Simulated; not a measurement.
Basis sets compared for C2H3CuF3N⁻ (relaxed from a model of [CuF3(NCMe)]-, whose bonding it doesn't keep). Charge -1, multiplicity 2. Geometry PBE-D4/def2-SVPD. The program on 4 threads of Arm Neoverse V2 on a shared host; times are rough, and most runs start from earlier orbitals.

```csv
atom,x (Å),y (Å),z (Å)
Cu1,0.117,-0.156,2.190
F2,-1.557,0.432,1.652
F3,0.287,-0.096,4.028
F4,1.677,-0.766,1.393
N5,-0.519,-0.642,-3.512
C6,-0.284,-0.240,-2.437
C7,0.008,0.260,-1.104
H8,0.388,1.298,-1.163
H9,0.779,-0.355,-0.591
H10,-0.896,0.266,-0.457
```

In the doublet geometry the species has come apart into loosely held pieces. No other spin state of charge -1 was run.

```tsv
level	functions	energy (Eh)	HOMO (eV)	LUMO (eV)	wall time
PBE-D4/def2-SVPD	187	-2071.7471	-2.06	-1.31	3.6 s
PBE0-D4/def2-SVPD	187	-2071.7431	-4.56	0.36	15 s
```

Estimate the rows for PBE-D4/def2-TZVPD, PBE0-D4/def2-TZVPD.


```csv
level,functions,energy (Eh),HOMO (eV),LUMO (eV),wall time
PBE-D4/def2-TZVPD,306,-2072.4683,-1.94,-1.15,7 s
PBE0-D4/def2-TZVPD,306,-2072.4595,-4.42,0.66,51 s
```
